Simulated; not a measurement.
Reactions of `[CH3][Sn]([F])([F])[I]`.

Isolated molecules relaxed with PBE0-D4/def2-TZVP; ΔE leaves out vibrations. CBS: MP2 limit from def2 TZ/QZ plus the TZ coupled-cluster correction, frozen cores. Elements past krypton have def2 core potentials. For Ge, I, Se, Sn outer-core shells are correlated without core-valence functions, which leaves a few kJ/mol of doubt a bond. Scalar relativity is left out up to krypton. Each species was taken in one conformer, which may not be the lowest.

| reaction | CCSD/CBS(def2) (kJ/mol) | CCSD(T)/CBS(def2) (kJ/mol) |
| --- | --- | --- |
| `[CH3][Sn]([F])([F])[I]` + `C[Se][SiH](O)F` → `CO[SiH](F)[Se]C` + `[F][SnH]([F])[I]` | 111 | 113 |
| `[CH3][Sn]([F])([F])[I]` + `[CH3][AlH][OH]` → `[CH3][Sn]([CH3])([F])[F]` + `[OH][AlH][I]` | -45 | -45 |
| `[CH3][Sn]([F])([F])[I]` + `N#CB(F)F` → `[CH3][Sn]([F])([F])[C]#N` + `FB(F)I` | 85 | 83 |
| `[CH3][Sn]([F])([F])[I]` + `C[O][GeH]([OH])[OH]` → `C[O][GeH]([OH])[O]C` + `[F][SnH]([F])[I]` | 109 | 110 |

Largest T1 diagnostic: 0.014, for `N#CB(F)F`.

Wall times of runs on species here: PBE0-D4/def2-TZVP vibrational analysis (9 runs), 36 s to 3.4 min each. They ran on 2 to 4 threads of various AMD EPYC, Arm Neoverse and Intel Xeon processors (where recorded), plus one NVIDIA H100 GPU for one of the runs. Some shared hosts and GPUs; development build.
